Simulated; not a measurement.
Reaction (cleavage of the Si–Al bond): `[NH2][Al]([SiH3])[CH2][SiH3]` + `NB(O)Cl` → `NB(Cl)O[SiH3]` + `[NH2][AlH][CH2][SiH3]`

Computed with an electronic-structure code on PBE0-D4/def2-TZVP structures; ΔE is electronic, products minus reactants. CCSD(T)/CBS adds triple-zeta CCSD(T) − MP2 to the extrapolated MP2 energy (def2 sets, frozen cores). Functionals use def2-TZVPP. One conformer a species, not always the lowest.

Task: Is it downhill or uphill in electronic energy at CCSD(T)/CBS, and by how much? (Best estimate.)

Result: the program gave: Downhill: ΔE = -17.2 kcal/mol.

Task: What do these levels give: PBE0-D4, B2PLYP, MP2/def2-TZVPP, SCS-MP2/def2-TZVPP, HF/CBS(def2), CCSD/CBS(def2)? (Estimate.)

Result: the program gave: PBE0-D4 -12.7, B2PLYP -18.2, MP2/def2-TZVPP -18.8, SCS-MP2/def2-TZVPP -19.9, HF/CBS(def2) -24.0, CCSD/CBS(def2) -18.1 kcal/mol.

Largest T1 diagnostic among the species: 0.012.

In def2-TZVPP, CCSD(T) changes the Hartree–Fock value by +6.5 kcal/mol (the triples alone add +0.8 kcal/mol) and MP2 changes it by +4.5 kcal/mol. From PBE to PBE0 (25 % exact exchange), in def2-TZVPP and without D4, ΔE moves by −1.9 kcal/mol.

Wall-clock times of runs on species here: PBE0-D4/def2-TZVP vibrational analysis (3 runs), 64 s to 2.4 min each. They ran on 2 to 4 threads of Arm Neoverse V1 or virtual AMD Turin (where recorded). Some shared hosts; development build.
